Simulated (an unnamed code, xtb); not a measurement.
## Relative energy of two structures of CH6Ge2

Structure X is a singlet given by its coordinates and structure Y is `[CH3][GeH2][GeH]`, a singlet. Both are isolated molecules in the gas phase, relaxed with PBE0-D3(BJ)/def2-SVP; the shapes shown needn't be the lowest conformers.

X (Å):

```yaml
atoms:
  - { symbol: C, position_ang: [0.6756, 1.4067, -0.3472] }
  - { symbol: Ge, position_ang: [-1.0626, -1.5451, 1.5531] }
  - { symbol: Ge, position_ang: [-0.7535, 0.0828, -0.1496] }
  - { symbol: H, position_ang: [0.2234, 2.4032, -0.4684] }
  - { symbol: H, position_ang: [0.1784, -0.8365, 2.2702] }
  - { symbol: H, position_ang: [-0.0063, -1.4753, 0.0007] }
  - { symbol: H, position_ang: [-1.4622, -0.0729, -1.5223] }
  - { symbol: H, position_ang: [1.2855, 1.1927, -1.2369] }
  - { symbol: H, position_ang: [1.3115, 1.4102, 0.5483] }
```

Close contacts (Å): C1–Ge3 1.96, Ge2–Ge3 2.38, C1–H4 1.10, C1–H8 1.10, C1–H9 1.10, Ge2–H5 1.60, Ge2–H6 1.88, Ge3–H6 1.73, Ge3–H7 1.55.

Y (Å):

```xyz
9

C     0.3820   -0.5227    0.4318
Ge    0.0561   -1.2637   -1.3560
Ge   -0.3530   -3.7256   -1.3854
H    -0.4846   -0.7047    1.0840
H     1.2629   -0.9982    0.8871
H     0.5580    0.5615    0.3786
H     1.2748   -0.9412   -2.2597
H    -1.1596   -0.5343   -1.9850
H    -0.5276   -3.6455   -2.9706
```

Q: Estimate E(Y) − E(X) at the level CCSD(T)/def2-TZVP.

A: Too close to call at this level: CCSD(T)/def2-TZVP gives E(Y) − E(X) = −1.64 kJ/mol.

Level by level:

```tsv
level	geometry	E(Y) − E(X) (kJ/mol)	departure from the last row (kJ/mol)	job, with rough time for the two
PBE0-D3(BJ)/def2-SVP	PBE0-D3(BJ)/def2-SVP	+5.62	+7.26	optimisation, 44 s
HF/def2-TZVP	PBE0-D3(BJ)/def2-SVP	−32.34	−30.70	part of the CCSD(T) run
MP2/def2-TZVP	PBE0-D3(BJ)/def2-SVP	+3.33	+4.96	part of the CCSD(T) run
CCSD(T)/def2-TZVP	PBE0-D3(BJ)/def2-SVP	−1.64		single point, 72 s
```

The largest departure from CCSD(T)/def2-TZVP is that of HF/def2-TZVP, 30.70 kJ/mol. Levels run at GFN2-xTB geometries aren't shown.

With harmonic frequencies from PBE0-D3(BJ)/def2-SVP (ideal gas, rigid rotor, one conformer each, 298.15 K, 1 atm): on the last row, ΔE + ΔZPE = −1.95, ΔH = −0.10, ΔG = −5.43 kJ/mol.

The correlated steps freeze 19 core orbitals; the filled d shell of Ge is correlated, in a basis made for valence electrons. Mirror images aren't counted in ΔG. Programs: unnamed code; the last row on 2 threads of Intel(R) Xeon(R) Platinum 8488C (Sapphire Rapids) on a shared host.
